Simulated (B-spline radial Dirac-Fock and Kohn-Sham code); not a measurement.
## Total and shell-resolved photoionisation of Cm

System: neutral curium, [Rn] 5f7 6d1 7s2.

Calculated with a B-spline atomic structure program, using independent-particle photoionisation in a Dirac-Hartree-Slater potential with a Latter tail, all multipoles, thresholds from Dirac-Fock ΔSCF.

Computed thresholds (eV): K 128238.2, L1 24540.5, L2 23660.7, L3 18978.4, M1 6354.1, M2 5955.4, M3 4855.5, M4 4235.7, M5 4020.7, N1 1700.2, N2 1517.6, N3 1222.1, N4 933.0, N5 879.5, N6 497.0, N7 483.0, O1 398.2, O2 323.1, O3 250.7, O4 138.0, O5 127.1, O6 10.49, O7 9.10, P1 63.86, P2 39.50, P3 27.24, P4 4.52, P5 4.23, Q1 5.59.

```
photon energy (eV)  total (b)  K (%)  L (%)  M (%)  N (%)  O (%)  P (%)  Q (%)  tabulated (b)
             21.22  6.712e+06      –      –      –      –   35.7   59.2    5.0              –
                60  1.855e+07      –      –      –      –   80.6   19.3    0.1              –
                80  1.501e+07      –      –      –      –   89.2   10.7    0.1              –
               100  9.538e+06      –      –      –      –   91.0    8.9    0.1              –
               150  5.228e+06      –      –      –      –   93.8    6.1    0.1              –
               200  1.323e+06      –      –      –      –   86.0   13.6    0.4              –
               300     755700      –      –      –      –   87.2   12.5    0.3              –
               400     835000      –      –      –      –   92.1    7.7    0.2              –
               600  3.664e+06      –      –      –   82.3   16.6    1.0    0.0              –
               800  3.680e+06      –      –      –   86.8   12.4    0.7    0.0              –
              1000  3.081e+06      –      –      –   88.2   11.2    0.6    0.0      3.086e+06
            1253.6  2.202e+06      –      –      –   88.1   11.2    0.6    0.0              –
            1486.9  1.581e+06      –      –      –   87.4   11.9    0.7    0.0              –
              2000     885100      –      –      –   86.7   12.5    0.8    0.0         878000
            2984.4     367700      –      –      –   84.8   14.2    1.0    0.0         364000
              4000     187900      –      –      –   83.7   15.1    1.2    0.0              –
            5414.7     337500      –      –   72.9   22.3    4.3    0.4    0.0         339600
              6000     275900      –      –   74.1   21.2    4.2    0.4    0.0              –
            8047.8     139700      –      –   74.9   20.3    4.3    0.4    0.0         138900
            9251.7      98690      –      –   74.9   20.3    4.4    0.5    0.0          98000
             12000      51090      –      –   74.8   20.1    4.5    0.5    0.0          50730
             15000      28850      –      –   74.6   20.1    4.6    0.6    0.0          28750
           17479.3      19490      –      –   74.5   20.2    4.7    0.6    0.0          19450
           22162.9      24320      –   56.6   32.3    8.7    2.1    0.3    0.0          24070
             30000      18280      –   73.9   19.4    5.2    1.3    0.2    0.0          18350
             40000       8726      –   74.4   19.0    5.1    1.3    0.2    0.0           8746
           59318.2       3103      –   74.8   18.6    5.1    1.3    0.2    0.0           3111
             80000       1400      –   74.9   18.5    5.0    1.3    0.2    0.0           1404
            100000      770.2      –   75.0   18.4    5.0    1.3    0.2    0.0          772.1
            150000       1071   75.7   18.2    4.5    1.2    0.3    0.1    0.0           1084
            200000      516.9   76.6   17.6    4.3    1.2    0.3    0.1    0.0          523.2
```

Tabulated values: Elam, Ravel and Sieber (2002) photoabsorption table (xraylib 4.2).

Question: With what power of the photon energy does the total fall between 150000 and 200000 eV?

Answer: As E^-2.53. The non-relativistic Born limit for an s electron far above threshold is E^-3.5; near threshold and at relativistic energies the fall is slower.
